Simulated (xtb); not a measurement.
A geometry relaxed with GFN2-xTB run with xtb, charge 0, multiplicity 1:

```xyz
11

C      2.0322    -0.5948    -0.0700
In    -0.0652     0.1987     0.0695
C     -2.1616    -0.4377    -0.3218
O     -0.1203     2.0390     0.7557
H      2.0307    -1.6233    -0.4143
H      2.4874    -0.5343     0.9169
H      2.5906     0.0280    -0.7664
H     -2.3678    -1.3904     0.1597
H     -2.3272    -0.5240    -1.3931
H     -2.7898     0.3450     0.0940
H      0.6911     2.4940     0.9698
```

Task: Write the SMILES and the bond lengths and angles.

Result: `[CH3][In]([CH3])[OH]`
Bonded distances (Å): C1–In2 2.247, C1–H5 1.085, C1–H6 1.088, C1–H7 1.088, In2–C3 2.226, In2–O4 1.965, C3–H8 1.087, C3–H9 1.087, C3–H10 1.086, O4–H11 0.955. Angles (°): In2–C1–H5 110.7, In2–C1–H6 108.3, In2–C1–H7 108.5, H5–C1–H6 109.9, H5–C1–H7 109.9, H6–C1–H7 109.5, C1–In2–C3 140.1, C1–In2–O4 112.2, C3–In2–O4 107.6, In2–C3–H8 110.6, In2–C3–H9 109.8, In2–C3–H10 105.7, H8–C3–H9 109.7, H8–C3–H10 110.6, H9–C3–H10 110.3, In2–O4–H11 120.1.
